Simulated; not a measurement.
Results of a calculation; reference values are marked as such.
All-electron atom: U15+ in [Xe] 4f14 5d8 6p1 (not the ground configuration).

Code: a radial shooting solver on a logarithmic mesh with Libxc functionals. Model: scalar-relativistic Kohn-Sham, PBE, spin-polarised, spherical densities, finite nucleus; open shells are filled with parallel spins first (spin-orbit coupling, left out, can overturn this in heavy ions); Fermi nuclear charge, rms radius 5.8571 fm.

Energy parts (eV):
total: -759029.56
kinetic: 891662.78
electron-nucleus: -1899455.63
Hartree: 261321.67
exchange-correlation: -12558.39

Orbitals (lengths in bohr, moments of r in powers of bohr; r(max) is where P^2 peaks; r(90%) holds 90 % of the orbital's charge):
\begin{tabular}{lrrrrrr}
orbital & occ. & eigenvalue (eV) & r(max) & r(90%) & <r> & <r^2> \\ \hline
1s up & 1 & -116194.8 & 0.008131 & 0.0253 & 0.01366 & 0.0002620 \\
1s down & 1 & -116194.7 & 0.008131 & 0.0253 & 0.01366 & 0.0002620 \\
2s up & 1 & -21951.55 & 0.04832 & 0.0896 & 0.05733 & 0.003913 \\
2s down & 1 & -21951.04 & 0.04832 & 0.0896 & 0.05733 & 0.003913 \\
2p up & 3 & -18298.04 & 0.04127 & 0.0874 & 0.05340 & 0.003496 \\
2p down & 3 & -18297.58 & 0.04127 & 0.0874 & 0.05340 & 0.003496 \\
3s up & 1 & -5746.005 & 0.1367 & 0.217 & 0.1479 & 0.02505 \\
3s down & 1 & -5745.752 & 0.1367 & 0.217 & 0.1479 & 0.02505 \\
3p up & 3 & -4730.965 & 0.1394 & 0.228 & 0.1521 & 0.02684 \\
3p down & 3 & -4730.687 & 0.1394 & 0.227 & 0.1521 & 0.02684 \\
3d up & 5 & -3847.233 & 0.1140 & 0.214 & 0.1383 & 0.02235 \\
3d down & 5 & -3846.822 & 0.1140 & 0.214 & 0.1383 & 0.02235 \\
4s up & 1 & -1663.630 & 0.3043 & 0.457 & 0.3200 & 0.1155 \\
4s down & 1 & -1663.120 & 0.3043 & 0.457 & 0.3200 & 0.1155 \\
4p up & 3 & -1331.294 & 0.3251 & 0.497 & 0.3444 & 0.1346 \\
4p down & 3 & -1330.813 & 0.3251 & 0.497 & 0.3444 & 0.1346 \\
4d up & 5 & -995.9649 & 0.3280 & 0.528 & 0.3571 & 0.1466 \\
4d down & 5 & -995.4035 & 0.3281 & 0.528 & 0.3570 & 0.1465 \\
4f up & 7 & -640.8767 & 0.2847 & 0.546 & 0.3526 & 0.1453 \\
4f down & 7 & -640.2667 & 0.2847 & 0.545 & 0.3523 & 0.1450 \\
5s up & 1 & -569.5362 & 0.6294 & 0.924 & 0.6575 & 0.4820 \\
5s down & 1 & -567.2092 & 0.6287 & 0.923 & 0.6565 & 0.4807 \\
5p up & 3 & -463.5992 & 0.6954 & 1.03 & 0.7307 & 0.5968 \\
5p down & 3 & -460.9345 & 0.6946 & 1.03 & 0.7297 & 0.5952 \\
5d up & 5 & -349.3990 & 0.7739 & 1.18 & 0.8263 & 0.7679 \\
5d down & 3 & -346.4994 & 0.7729 & 1.18 & 0.8253 & 0.7663 \\
6p up & 1 & -228.3379 & 1.363 & 1.91 & 1.377 & 2.103 \\
6p down & 0 & -225.6481 & 1.365 & 1.91 & 1.378 & 2.104 \\
\end{tabular}

The highest occupied level is 6p up at -228.34 eV. Spin moment in Bohr magnetons: 3. The spin density at the nucleus is -38.97 e/bohr^3 (1s -4.00, 2s -8.71, 3s 1.93, 4s 9.91, 5s -38.09). The density falls to 0.001 e/bohr^3 at r = 2.35 bohr. The electron density at the nucleus is 6.764e+06 e/bohr^3 (large components only). Summed over all electrons, <r^2> = 17.78 bohr^2, which gives a Langevin (diamagnetic) susceptibility term of -14.1 x 10^-6 cm^3/mol.

Time and hardware: the run behind this needed 0.37 s on one thread (processor not recorded).
